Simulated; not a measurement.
`B[SiH2]CCl` + `[SiH3]C[O][SbH2]` → `ClC[SiH2][SbH2]` + `BOC[SiH3]`  (redistribution)

Computed with an electronic-structure code on PBE0-D4/def2-TZVP structures; ΔE is electronic, products minus reactants. CCSD(T)/CBS adds triple-zeta CCSD(T) − MP2 to the extrapolated MP2 energy (def2 sets, frozen cores). DFT in def2-TZVPP. def2 core potentials past Kr. For Sb outer-core shells are correlated without core-valence functions, which leaves a few kJ/mol of doubt a bond. One conformer a species, not always the lowest. Close contacts that the SMILES don't draw, and that count in the energies: Cl···B 2.22 Å in `B[SiH2]CCl`.

`B[SiH2]CCl`:

Cartesian coordinates in Å:
```
B 0.937 1.163 0.389
Si 0.581 -0.536 -0.637
C -1.171 -0.655 0.133
Cl -1.259 1.065 0.724
H 1.331 1.064 1.516
H 1.079 2.218 -0.156
H 0.425 -0.439 -2.115
H 1.355 -1.779 -0.356
H -1.251 -1.283 1.019
H -2.028 -0.817 -0.517
```

`[SiH3]C[O][SbH2]`:

Cartesian coordinates in Å:
```
Si -1.593 -0.025 -0.436
C -0.003 0.999 -0.372
O 0.862 0.536 0.654
Sb 2.068 -0.976 0.247
H -2.321 0.062 0.855
H -2.481 0.436 -1.540
H -1.224 -1.449 -0.679
H 0.481 1.001 -1.361
H -0.240 2.046 -0.152
H 3.149 -0.527 1.494
H 1.303 -2.104 1.292
```

`ClC[SiH2][SbH2]`:

```xyz
10

Cl    0.217    2.102    0.986
C    -0.951    0.919    0.343
Si   -0.141   -0.188   -0.957
Sb    1.739   -1.678   -0.037
H    -1.331    0.338    1.184
H    -1.780    1.482   -0.090
H    -1.203   -1.071   -1.520
H     0.390    0.671   -2.047
H     2.345   -0.389    0.902
H     0.715   -2.187    1.235
```

`BOC[SiH3]`:

Cartesian coordinates in Å:
```
B 0.178 1.327 -1.605
O 0.234 0.063 -1.161
C 0.690 -0.263 0.148
Si -0.728 -0.980 1.178
H -0.238 1.490 -2.714
H 0.539 2.232 -0.898
H 1.491 -1.002 0.051
H 1.111 0.621 0.640
H -1.802 0.038 1.312
H -1.274 -2.196 0.524
H -0.201 -1.331 2.524
```

```
  level  ΔE (kJ/mol)
 PBE-D4       -202.3
ωB97M-V       -216.1
```

(1) What does CCSD(T)/CBS give? (Estimate.)

Largest T1 diagnostic among the species: 0.014.

Results:

(1) The calculation gave: -215.7 kJ/mol. The listed levels differ from it by 13.4, -0.4 kJ/mol.

In def2-TZVPP, CCSD(T) changes the Hartree–Fock value by +33.1 kJ/mol (the triples alone add +6.2 kJ/mol) and MP2 changes it by +28.9 kJ/mol. From PBE to PBE0 (25 % exact exchange), in def2-TZVPP and without D4, ΔE moves by −10.6 kJ/mol. The D4 term adds +4.2 kJ/mol with B3LYP and +1.7 kJ/mol with PBE0; it sums over pairs of atoms, weighted by their polarisabilities, and B3LYP, whose exchange is more repulsive, gets the larger term.

B3LYP here is the variant with VWN-RPA as its local correlation; programs differ in this.

CCSD(T)/CBS has its own doubt, a few kJ/mol and more with outer-core shells, so smaller differences from it don't rank the levels.

Wall times of runs on species here (10 to 11 atoms): PBE-D4/def2-TZVPP single point (4 runs), 2.9 to 3.6 s each; PBE0-D4/def2-TZVPP single point (4 runs), 3.5 to 4.1 s each; B97M-V/def2-TZVPP single point (3 runs), 7 to 15 s each; PBE0-D4/def2-TZVP relaxation (4 runs), 30 s to 2.2 min each; PBE0-D4/def2-TZVP vibrational analysis (3 runs), 2.3 to 2.9 min each; CCSD(T)/def2-TZVPP single point (4 runs), 1.9 to 7.7 min each. They ran on 2 to 4 threads of Arm Neoverse V1 or Arm Neoverse V2 (where recorded). Some hosts were shared, so the times are rough. The program was a development build.
